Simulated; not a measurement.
Reactions of C₈H₁₆O, SMILES `CCCCC(C=O)CC`.

Calculated with an electronic-structure code (gas phase, PBE0-D4/def2-TZVP geometries, no zero-point term in ΔE). CCSD(T)/CBS is the MP2 limit (def2-TZVPP, def2-QZVPP) plus CCSD(T) − MP2 in def2-TZVPP, frozen cores. This one scheme is used for every species. Functionals use def2-TZVPP. Each species was taken in one conformer, which may not be the lowest.

```tsv
reaction	ωB97M-V (kJ/mol)	r2SCAN-D4 (kJ/mol)	ωB97X-V (kJ/mol)	HF/CBS(def2) (kJ/mol)
`CCCCC(C=O)CC` + `C#CCO` → `C#CCOC=O` + `CCCCCCC`	-52	-61	-54	-61
`CCCCC(C=O)CC` + CH₃NH₂ → `CCCCNC` + `CCCC=O`	14	11	12	6
`CCCCC(C=O)CC` + `CNC=N` → `CN(C=N)C=O` + `CCCCCCC`	-57	-68	-59	-62
`CCCCC(C=O)CC` + CH₃OH → `CCCCC(CC)CO` + `C=O`	22	27	23	31
`CCCCC(C=O)CC` + `CCCCS` → `CCCCSCCCC` + `CCCC=O`	-3	-6	-2	0
```

Task: Give the CCSD(T)/CBS values in the same order. (An estimate is asked.)

Result: Computed: -47, 19, -56, 22, -1 kJ/mol.

Largest T1 diagnostic: 0.015, for `C=O`.

Wall times of runs on species here: CCSD(T)/def2-TZVPP single point (14 runs), 1 s to 18 min each. They ran on 2 to 5 threads of various AMD EPYC, Arm Neoverse and Intel Xeon processors (where recorded), plus one NVIDIA H100 GPU for 6 of the runs. Some shared hosts and GPUs; development build.
